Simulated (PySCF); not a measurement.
# Distorted geometries of [Th(MeCOO)2]2+

[Th(MeCOO)2]2+ (singlet). PySCF 2.14.0, RKS B3LYP, Th Stuttgart RSC 1997 with ECP60, O def2-SVP, C def2-SVP, H def2-SVP; non-relativistic Hamiltonian with scalar-relativistic core potentials where named; density fitting; no spin-orbit coupling. Relaxed geometry:

```xyz
15

Th    0.0026    0.0000    0.0000
O     0.7644    0.7611    1.9881
O    -0.7714   -0.7851    1.9855
C    -0.0085   -0.0127    2.7043
C     0.0004   -0.0128    4.1692
H    -0.8418   -0.5882    4.5747
H     0.9571   -0.4664    4.5002
H     0.0162    1.0264    4.5412
O     0.7644   -0.7611   -1.9881
O    -0.7714    0.7851   -1.9855
C    -0.0085    0.0127   -2.7043
C     0.0004    0.0128   -4.1692
H    -0.8418    0.5882   -4.5747
H     0.9571    0.4664   -4.5002
H     0.0162   -1.0264   -4.5412
```

Question: Order these distorted geometries by energy above the relaxed one, lowest first.
A.
```xyz
15

Th   -0.1231    0.2218   -0.0809
O     0.9014    0.6145    2.0765
O    -0.6719   -0.9421    1.8410
C    -0.0592    0.0598    2.6742
C     0.0006    0.0959    4.0704
H    -1.0835   -0.6663    4.6761
H     0.8860   -0.3760    4.5956
H     0.1427    0.9433    4.5592
O     0.7645   -0.7600   -1.9691
O    -0.7543    0.8832   -1.9633
C    -0.0684    0.0415   -2.7567
C     0.0703   -0.0529   -4.2810
H    -0.8788    0.7014   -4.5236
H     0.9115    0.4832   -4.4586
H     0.1974   -1.2472   -4.4597
```
B.
```xyz
15

Th    0.1182   -0.0780   -0.1651
O     0.7145    0.7353    1.8072
O    -0.7688   -1.0031    2.0206
C     0.1618    0.0057    2.9076
C     0.3600   -0.0956    4.2818
H    -0.9132   -0.5735    4.3904
H     0.9015   -0.5384    4.4364
H    -0.1902    1.2386    4.6324
O     0.8268   -0.5680   -1.9367
O    -0.7445    0.6617   -2.0077
C    -0.1592   -0.0900   -2.9415
C     0.0200   -0.2318   -4.2648
H    -0.8490    0.7597   -4.5219
H     0.8785    0.7573   -4.2864
H    -0.1210   -0.9799   -4.3523
```
C.
```xyz
15

Th   -0.0384    0.0216    0.0252
O     0.7238    0.7976    2.0641
O    -0.7355   -0.5419    1.9074
C    -0.0877   -0.0467    2.6468
C    -0.0012   -0.0843    4.1637
H    -0.8270   -0.6081    4.3898
H     0.9399   -0.5895    4.4606
H     0.1349    1.0923    4.4501
O     0.7083   -0.7637   -2.0942
O    -0.8804    0.8032   -2.0682
C    -0.0077    0.0660   -2.4195
C    -0.0428   -0.0060   -3.9204
H    -0.8727    0.5091   -4.7369
H     0.9946    0.4498   -4.5199
H     0.2272   -1.0992   -4.3484
```

Answer: A (4.40 eV), C (7.55 eV), B (20.11 eV).

Question: Which forces (eV/Å) act in the one that lies 20.11 eV up?

Answer: 
```
Th   -1.29  -0.67   7.64
O    -0.37  -0.67   4.90
O     3.28   3.66   2.56
C    -1.88  -2.06 -10.90
C   -40.96  29.87 -10.07
H     4.04   0.50   0.48
H    34.04 -26.76  11.72
H     2.73  -3.63  -0.33
O     2.23  -3.74  -6.16
O    -3.66   1.19  -6.13
C     2.69   3.31  11.56
C     2.96  38.05   3.17
H     1.53  -3.60  -0.46
H    -1.03  -3.59  -0.84
H    -4.31 -31.84  -7.13
```
Forces carry noise of the integration grid, about 0.01 to 0.03 eV/Å.

No frequency check is given that shows the relaxed geometry to be a minimum, and it was reached by following one of several unstable modes of a saddle point.

Run times: 4 timed runs behind this (inputs of 15 atoms) needed 87 s to 2.1 min of wall time each, on 4 threads of Arm Neoverse V1. The hosts were shared with other jobs, which can slow a run.
